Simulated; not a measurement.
Reactions of C$_{3}$H$_{7}$NS (`CNCC=S`).

Program: an electronic-structure code. Geometries: PBE0-D4/def2-TZVP. ΔE: electronic, gas phase. CCSD(T)/CBS is the MP2 limit (def2-TZVPP, def2-QZVPP) plus CCSD(T) − MP2 in def2-TZVPP, frozen cores. This one scheme is used for every species. Each species was taken in one conformer, which may not be the lowest.

Task: Order these by ΔE at CCSD(T)/CBS, lowest first. (An estimate is asked.)
A. `CNCC=S` + CH₃NH₂ → `CNCNC` + `C=S`
B. `CNCC=S` + H₂O → `OCC=S` + CH₃NH₂
C. `CNCC=S` + `[SiH3]S` → `[SiH3]SCC=S` + CH₃NH₂

Result: C (-3.8 kcal/mol), B (+4.7 kcal/mol), A (+8.4 kcal/mol).

Largest T1 diagnostic: 0.016, for `C=S`.

Wall-clock times of runs on species here: CCSD(T)/def2-TZVPP single point (8 runs), 0.3 s to 6.6 min each. They ran on 2 to 4 threads of Arm Neoverse V1 or Intel Xeon Platinum 8488C (where recorded). Some shared hosts; development build.
